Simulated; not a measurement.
Someone meant to run CCSD/pcseg-1 on CS₂, charge -1, doublet, geometry from GFN2-xTB (a state made from the parent by changing its charge; the spin is typed, not shown lowest) (a gas-phase anion, which may not be bound at this level).

Input for the program:
Input:
```yaml
crystal:
  periodic: [false, false, false]
  atoms:
    - {symbol: S, position_ang: [-1.51923977, 0.08486952, 0.11700503]}
    - {symbol: C, position_ang: [-0.01346990, -0.09837998, -0.46327954]}
    - {symbol: S, position_ang: [1.52429098, -0.04797703, 0.05672480]}
basis:
  gaussian:
  orbitals: pcseg-1.json
total_charge: -1
magnetization: {spin_polarized: true, initial_magnetization: 1}
correlation: {method: ccsd}
```
The basis file holds pcseg-1 in the JSON format of the Basis Set Exchange.

It wrote (shortened):

```
Error: YAML parse error: error: line 8 column 11: `gaussian:` is empty; name the basis at `orbitals`, or remove the key
  --> <input>:8:11
   |
 6 |     - {symbol: S, position_ang: [1.52429098, -0.04797703, 0.05672480]}
 7 | basis:
 8 |   gaussian:
   |           ^ `gaussian:` is empty; name the basis at `orbitals`, or remove the key
 9 |   orbitals: pcseg-1.json
10 | total_charge: -1
   |
```

Question: Find the mistake and give the fix.

Answer: The block under gaussian lost its indent. The program stops before any SCF cycle: `Error: YAML parse error: error: line 8 column 11: 'gaussian:' is empty; name the basis at 'orbitals', or remove the key`. Mend: indent orbitals under gaussian.
```diff
   gaussian:
-  orbitals: pcseg-1.json
+    orbitals: pcseg-1.json
 total_charge: -1
```
The mended run converges to -833.24128 Eh.
